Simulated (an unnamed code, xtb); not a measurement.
# CClSi2: which of two structures lies lower

Structure I is `[Si]=C=[Si]Cl`, a doublet and structure II is a doublet given by its coordinates. Both are isolated molecules in the gas phase, relaxed with PBE0-D3(BJ)/def2-SVP.

I (Å):

```yaml
atoms:
  - { symbol: C, position_ang: [0.2425, 0.2158, -0.2879] }
  - { symbol: Cl, position_ang: [-0.5350, 1.0863, 2.8261] }
  - { symbol: Si, position_ang: [0.7960, -0.4229, -1.7551] }
  - { symbol: Si, position_ang: [-0.6210, 1.2463, 0.7623] }
```

II (Å):

```yaml
atoms:
  - { symbol: C, position_ang: [0.4548, 0.0361, 0.5751] }
  - { symbol: Cl, position_ang: [-0.5149, 1.3471, 0.0591] }
  - { symbol: Si, position_ang: [2.0740, -0.6529, 0.6622] }
  - { symbol: Si, position_ang: [-0.0284, -1.5067, 1.4518] }
```

Close contacts (Å): C1–Cl2 1.71, C1–Si3 1.76, C1–Si4 1.84, Si3–Si4 2.40.

Q: Estimate which is lower in electronic energy at CCSD(T)/def2-SVP + ΔMP2/def2-TZVPP, and by roughly how much.

A: The CCSD(T)/def2-SVP + ΔMP2/def2-TZVPP calculation puts structure I lower, by 0.414 eV.

The same difference at several levels:

| level | geometry | E(II) − E(I) (eV) | departure from the last row (eV) | job, with rough time for the two |
| --- | --- | --- | --- | --- |
| GFN2-xTB | GFN2-xTB | +0.705 | +0.291 | optimisation |
| HF/STO-3G | GFN2-xTB | +0.161 | −0.253 | single point, 2.1 s |
| r2SCAN-D4/def2-SVP | GFN2-xTB | +0.399 | −0.015 | single point, 7.8 s |
| PBE0-D3(BJ)/def2-SVP | PBE0-D3(BJ)/def2-SVP | +0.240 | −0.174 | optimisation, 2 min |
| HF/def2-SVP | PBE0-D3(BJ)/def2-SVP | +0.516 | +0.102 | part of the CCSD(T) run |
| MP2/def2-SVP | PBE0-D3(BJ)/def2-SVP | +0.391 | −0.023 | part of the CCSD(T) run |
| CCSD(T)/def2-SVP | PBE0-D3(BJ)/def2-SVP | +0.332 | −0.083 | single point |
| CCSD(T)/def2-SVP + ΔMP2/def2-TZVPP | PBE0-D3(BJ)/def2-SVP | +0.414 |  | single point, 65 s |

The levels shown agree on the order. The largest departure from CCSD(T)/def2-SVP + ΔMP2/def2-TZVPP is that of GFN2-xTB, 0.291 eV. The last row adds to CCSD(T) the change of the MP2 difference between the two basis sets, here +0.083 eV.

With harmonic frequencies from PBE0-D3(BJ)/def2-SVP (ideal gas, rigid rotor, one conformer each, 298.15 K, 1 atm): on the last row, ΔE + ΔZPE = +0.421, ΔH = +0.404, ΔG = +0.466 eV.

Open shells are spin-unrestricted, with notable spin contamination under HF/STO-3G. The correlated steps freeze 16 core orbitals. Codes used: unnamed code, xtb 6.7.1; the last row on 1 thread of Arm Neoverse V1 on a shared host.

Wall-clock times with 4 atoms in the input: unnamed code (12 runs), 0.62 to 85 s each. They ran on one thread of Arm Neoverse V1. Each time covers all that its run computed. The machines were shared with other jobs. The unnamed code was a development build.
